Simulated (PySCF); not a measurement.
Input for PySCF:
```python
from pyscf import gto, scf, dft

mol = gto.M(
    atom='''
C     1.049300    0.472900   -0.017100
C    -0.083400   -0.535900   -0.152700
N    -1.365900    0.145600   -0.054700
H     2.010300   -0.017200   -0.147700
H     0.939700    1.249600   -0.768300
H     1.025800    0.938200    0.966100
H     0.044500   -1.330700    0.603700
H    -0.041800   -1.005600   -1.139700
H    -2.128900   -0.517500   -0.138900
H    -1.449800    0.600600    0.849200
''',
    basis='6-311g**',
    charge=0,
    spin=2,
    verbose=4,
)

mf = dft.UKS(mol)
mf.xc = 'r2scan'
mf = mf.density_fit(auxbasis='def2-universal-jkfit')
mf.kernel()
```

Task: What does this run give for the HOMO energy, total energy, number of basis functions, Mulliken (on the basis functions themselves) charges in atom order?

Result: 
```json
{
 "HOMO energy": "-0.80 eV",
 "total_energy": "-134.8991 Eh",
 "number_of_basis_functions": "96",
 "Mulliken (on the basis functions themselves) charges in atom order": "C1 -0.31, C2 -0.08, N3 0.12, H4 0.12, H5 0.13, H6 0.11, H7 0.08, H8 0.13, H9 -0.17, H10 -0.14"
}
```

These values belong to the state on which the SCF converged, which isn't shown to be the lowest.
